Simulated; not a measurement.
Reactions of `CBC=CO`.

Computed with an electronic-structure code on PBE0-D4/def2-TZVP structures; ΔE is electronic, products minus reactants. CCSD(T)/CBS adds triple-zeta CCSD(T) − MP2 to the extrapolated MP2 energy (def2 sets, frozen cores). This one scheme is used for every species. Double bonds are as drawn, so ΔE can hold a change between cis and trans. Elements past krypton have def2 core potentials. For Br, In outer-core shells are correlated without core-valence functions, which leaves a few kJ/mol of doubt a bond. Scalar relativity is left out up to krypton. Each species was taken in one conformer, which may not be the lowest.

Question: Order these by ΔE at CCSD(T)/CBS, lowest first. (Estimate.)
A. `CB/C=C/O` + `C=C([SiH3])OC` → `C=C([SiH3])BC` + `CO/C=C/O`
B. `CB/C=C/O` + `C[CH](F)[InH2]` → `O/C=C/BF` + `C[CH](C)[InH2]`
C. `CB/C=C/O` + `FBBF` → `CBBF` + `O/C=C/BF`
D. `CB/C=C/O` + orthosilicic acid → `CO[Si](O)(O)O` + `B/C=C/O`
E. `CB/C=C/O` + `OC[NH][AlH2]` → `CBNCO` + `O/C=[CH]\[AlH2]`
F. `CB/C=C/O` + HBr → `CB/C=C/Br` + H₂O

Answer: B (-194.3 kJ/mol), E (-33.1 kJ/mol), C (-24.0 kJ/mol), F (-3.6 kJ/mol), A (+44.5 kJ/mol), D (+100.1 kJ/mol).

Largest T1 diagnostic: 0.014, for `FBBF`.

Wall-clock times of runs on species here (2 to 14 atoms): PBE0-D4/def2-TZVP relaxation (18 runs), 0.8 to 98 s each; PBE0-D4/def2-TZVP vibrational analysis (12 runs), 0.8 s to 10 min each. They ran on 2 to 4 threads of various AMD EPYC, Arm Neoverse and Intel Xeon processors (where recorded). Some hosts were shared with other jobs. The program was a development build.
